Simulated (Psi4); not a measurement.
C2H6Be, singlet, at a GFN2-xTB geometry (such geometries of metal compounds can be far from the true shape).

Input for Psi4:
```
memory 2 GB

molecule {
0 1
  Be    0.00743945    0.00179797   -0.02008394
  C     1.34325800    0.16961268   -1.09841030
  H     2.06285984   -0.64799185   -1.04315004
  H     1.93940669    1.06889496   -0.94047812
  H     1.05888718    0.21201450   -2.15043463
  C    -1.33744142   -0.18725458    1.04331116
  H    -1.90774025   -1.10115211    0.87291218
  H    -2.07641473    0.61189152    0.97592364
  H    -1.07164775   -0.22468519    2.10024171
}

set basis 6-31g

energy('cam-b3lyp')
print_variables()
```

**Question.** What does this run give for the number of basis functions, dipole moment, total energy, nuclear repulsion energy?

**Answer.** 
| Item | Value |
|---|---|
| number of basis functions | 39 |
| dipole moment | 0.01 D |
| total energy | -2571.0146 eV |
| nuclear repulsion energy | 50.6621 Eh |
